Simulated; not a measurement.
Reaction (formal exchange of groups at a B–C bond): `C=C(C)B(F)Cl` + `NC=O` → `NB(F)Cl` + `C=C(C)C=O`

Calculated with an electronic-structure code (gas phase, PBE0-D4/def2-TZVP geometries, no zero-point term in ΔE). CCSD(T)/CBS adds triple-zeta CCSD(T) − MP2 to the extrapolated MP2 energy (def2 sets, frozen cores). This one scheme is used for every species. Functionals use def2-TZVPP. Each species was taken in one conformer, which may not be the lowest.

```tsv
level	ΔE (eV)
BLYP	-0.70
HF/def2-SVP	-0.78
```

Q: What does CCSD(T)/CBS give? (Best estimate.)

A: The calculation gave: -0.78 eV. The listed levels differ from it by 0.08, 0.00 eV.

Largest T1 diagnostic among the species: 0.016.

From BLYP to BHLYP (50 % exact exchange), in def2-TZVPP and without D4, ΔE moves by −0.07 eV. Leaving LDA and LC-ωPBE aside and taking each functional with its dispersion term where it has one, the values, not all of them listed here, spread over 0.11 eV, from BHLYP-D4 to PBE-D4.

CCSD(T)/CBS has its own doubt, a few kJ/mol and more with outer-core shells, so smaller differences from it don't rank the levels.

Wall times of runs on species here (6 to 11 atoms): PBE-D4/def2-TZVPP single point (4 runs), 0.35 to 2.6 s each; PBE0-D4/def2-TZVP vibrational analysis (4 runs), 7 s to 3.8 min each. They ran on 2 to 4 threads of AMD EPYC 9R45 or Arm Neoverse V1 (where recorded). Some hosts were shared, so the times are rough. The program was a development build.
